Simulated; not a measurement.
Reactions of ClH4NOSi, SMILES `N[SiH](O)Cl`.

Calculated with an electronic-structure code (gas phase, PBE0-D4/def2-TZVP geometries, no zero-point term in ΔE). CCSD(T)/CBS adds triple-zeta CCSD(T) − MP2 to the extrapolated MP2 energy (def2 sets, frozen cores). This one scheme is used for every species. DFT in def2-TZVPP. No spin–orbit coupling; open shells (•) take unrestricted orbitals. For Br, Ge outer-core shells are correlated without core-valence functions, which leaves a few kJ/mol of doubt a bond. Scalar relativity is left out up to krypton. One conformer a species, not always the lowest.

| reaction | CCSD(T)/CBS(def2) (eV) |
| --- | --- |
| `N[SiH](O)Cl` + HBr → `N[SiH](O)Br` + HCl | ? |
| `N[SiH](O)Cl` + `N[SiH3]` → `N[SiH](Cl)N[SiH3]` + H₂O | 0.28 |
| `N[SiH](O)Cl` + `[CH3]`• → `N[Si](O)Cl`• + CH₄ | -0.55 |
| `N[SiH](O)Cl` + `N[SiH](O)O` → `N[Si@H](O)O[Si@@H](N)O` + HCl | -0.28 |
| `N[SiH](O)Cl` + `[SH][GeH2][Cl]` → `O[SiH](Cl)[S][GeH2][Cl]` + NH₃ | ? |
| `N[SiH](O)Cl` + CH₃SH → `CS[SiH](N)Cl` + H₂O | 0.45 |
| `N[SiH](O)Cl` + `N[SiH2]N` → `N[SiH2]N[SiH](N)O` + HCl | 0.23 |

(1) Fill in the missing values. (An estimate is asked.)

Largest T1 diagnostic: 0.013, for `N[Si](O)Cl`•.

Results:

(1) Computed: `N[SiH](O)Cl` + HBr → `N[SiH](O)Br` + HCl: +0.04 eV; `N[SiH](O)Cl` + `[SH][GeH2][Cl]` → `O[SiH](Cl)[S][GeH2][Cl]` + NH₃: -0.04 eV.

Wall-clock times of runs on species here: PBE0-D4/def2-TZVP relaxation (19 runs), 0.65 to 90 s each. They ran on 2 to 4 threads of various AMD EPYC, Arm Neoverse and Intel Xeon processors (where recorded), plus one NVIDIA H100 GPU for 3 of the runs. Some shared hosts and GPUs; development build.
